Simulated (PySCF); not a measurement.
## Po²⁺ (polonium, charge +2) across methods

[Xe] 4f14 5d10 6s2 6p2, high-spin 3P determinant. Computed with PySCF 2.14 in aug-cc-pVQZ-PP with one added diffuse shell each of s, p, d, f, g type with ECP60MDF (8s8p6d4f3g, 117 functions), with a scalar-relativistic core potential. The B2PLYP total includes its PT2 part (frozen core); its orbital energies are those of the SCF part.

```json
{"method": "B2PLYP", "E (hartree)": "-236.5117", "mean ε 6s α (eV)": "-37.743", "mean ε 6s β (eV)": "-34.920", "mean ε 6p α (eV)": "-24.019", "Σ⟨r²⟩ (bohr²)": "45.79", "⟨S²⟩": "2.003"}
{"method": "r2SCAN", "E (hartree)": "-236.9352", "mean ε 6s α (eV)": "-35.051", "mean ε 6s β (eV)": "-33.105", "mean ε 6p α (eV)": "-22.234", "Σ⟨r²⟩ (bohr²)": "45.51", "⟨S²⟩": "2.003"}
{"method": "UHF", "E (hartree)": "-235.81801", "mean ε 6s α (eV)": "-40.486", "mean ε 6s β (eV)": "-35.899", "mean ε 6p α (eV)": "-25.957", "Σ⟨r²⟩ (bohr²)": "45.99", "⟨S²⟩": "2.007"}
{"method": "wB97M-V", "E (hartree)": "-236.7746", "mean ε 6s α (eV)": "-38.717", "mean ε 6s β (eV)": "-36.377", "mean ε 6p α (eV)": "-25.239", "Σ⟨r²⟩ (bohr²)": "45.67", "⟨S²⟩": "2.002"}
{"method": "PBE0", "E (hartree)": "-236.8336", "mean ε 6s α (eV)": "-36.232", "mean ε 6s β (eV)": "-34.100", "mean ε 6p α (eV)": "-23.045", "Σ⟨r²⟩ (bohr²)": "45.58", "⟨S²⟩": "2.002"}
{"method": "PBE", "E (hartree)": "-236.8518", "mean ε 6s α (eV)": "-34.447", "mean ε 6s β (eV)": "-33.061", "mean ε 6p α (eV)": "-21.820", "Σ⟨r²⟩ (bohr²)": "45.62", "⟨S²⟩": "2.001"}
{"method": "CAM-B3LYP", "E (hartree)": "-236.8045", "mean ε 6s α (eV)": "-37.775", "mean ε 6s β (eV)": "-35.702", "mean ε 6p α (eV)": "-24.306", "Σ⟨r²⟩ (bohr²)": "45.69", "⟨S²⟩": "2.002"}
```

(1) Estimate the same row for LDA.

Energies and moments cover only the electrons outside the core potential. Spin-orbit coupling is strong in this species (close to jj coupling), so the high-spin LS determinant is a model state, not a physical level.

## Answers

(1) E (hartree) = -236.5082; mean ε 6s α (eV) = -34.751; mean ε 6s β (eV) = -33.581; mean ε 6p α (eV) = -21.940; Σ⟨r²⟩ (bohr²) = 45.65; ⟨S²⟩ = 2.001.
